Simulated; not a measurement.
Reactions of H6NPSi (`N[SiH2]P`).

Gas-phase electronic energies from the program, PBE0-D4/def2-TZVP geometries. CCSD(T)/CBS adds triple-zeta CCSD(T) − MP2 to the extrapolated MP2 energy (def2 sets, frozen cores). This one scheme is used for every species. For Ge, Se outer-core shells are correlated without core-valence functions, which leaves a few kJ/mol of doubt a bond. Scalar relativity is left out up to krypton. Each species was taken in one conformer, which may not be the lowest.

(1) Order these by ΔE at CCSD(T)/CBS, lowest first. (An estimate is asked.)
A. `N[SiH2]P` + CH₃SH → `CSP` + `N[SiH3]`
B. `N[SiH2]P` + H₂Se → `P[SiH2][SeH]` + NH₃
C. `N[SiH2]P` + `C[SiH2][GeH2][CH3]` → `[CH3][GeH2][SiH2]P` + `C[SiH2]N`
D. `N[SiH2]P` + `[SH][GeH3]` → `N[SiH2][S][GeH3]` + PH₃
E. `N[SiH2]P` + `COC[SiH2]F` → `COC[SiH2]P` + `N[SiH2]F`
F. `N[SiH2]P` + `C[SiH2]O` → `C[SiH2]OP` + `N[SiH3]`

Largest T1 diagnostic: 0.013, for PH₃.

Answers

(1) D (-58.4 kJ/mol), E (-36.0 kJ/mol), B (-24.8 kJ/mol), C (-10.3 kJ/mol), A (+10.5 kJ/mol), F (+31.2 kJ/mol).

Wall-clock times of runs on species here: PBE0-D4/def2-TZVP vibrational analysis (13 runs), 4.5 s to 6.4 min each. They ran on 2 to 4 threads of various AMD EPYC, Arm Neoverse and Intel Xeon processors (where recorded). Some shared hosts; development build.
